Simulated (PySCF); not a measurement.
How methods differ on the excitation energy of Po

Po [Xe] 4f14 5d10 6s2 6p4 (3P) → Po [Xe] 4f14 5d10 6s1 6p4 6d1 (high-spin determinant), as a difference of total energies. All numbers are calculated (PySCF 2.14, a scalar-relativistic core potential, in aug-cc-pVQZ-PP with ECP60MDF). Correlated levels: valence: 5s2 5p6 5d10 frozen. The calculations carry no spin-orbit coupling.

```csv
method,excitation energy (eV)
UHF,17.003
MP2 (valence),17.277
SCS-MP2 (valence),17.420
CCSD (valence),16.546
CCSD(T) (valence),15.832
```

Q: How much does correlation contribute at CCSD(T) (valence)?

A: 15.832 − (17.003) = -1.171 eV, measured against UHF.

Spin-orbit coupling is strong in these open shells (close to jj coupling). The scalar numbers leave it out and a first-order estimate fails, so it can dominate the gap to the real levels.

The upper state lies above the first ionisation limit, where it may autoionise and the basis confines it.

The promoted electron is Rydberg-like, and one or two diffuse shells describe it only roughly, which tends to raise the upper state.

The coupled-cluster amplitudes are large for the upper state (T1 above 0.03 or a double amplitude above 0.15), so a single reference is strained.

One determinant can mix LS terms or lose the atom's symmetry, so its energy needn't be that of a pure term.
